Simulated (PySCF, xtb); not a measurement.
Al2(mu-NH2)2(F)4 (Al2F4H4N2), SMILES [NH2][Al]([F])[F].[NH2][Al]([F])[F] (of the two monomers; the molecule is their bridged dimer), neutral, multiplicity 1.

GFN2-xTB run with xtb at its own geometry gives an orbital gap of 7.64 eV and a dipole moment of 0.03 D.

Geometry optimised at B3LYP-D3(BJ)/def2-SVP. The isomer is the one that the SMILES or the coordinates give; other isomers of the formula were not compared. One conformer was computed; it need not be the lowest.

**Question.** What does PySCF with PBE0/def2-TZVP give? (An estimate is asked for; the answer gives what the named calculation found.)

**Answer.** gap 9.51 eV (levels -10.04 and -0.53 eV), dipole 0.00 D.
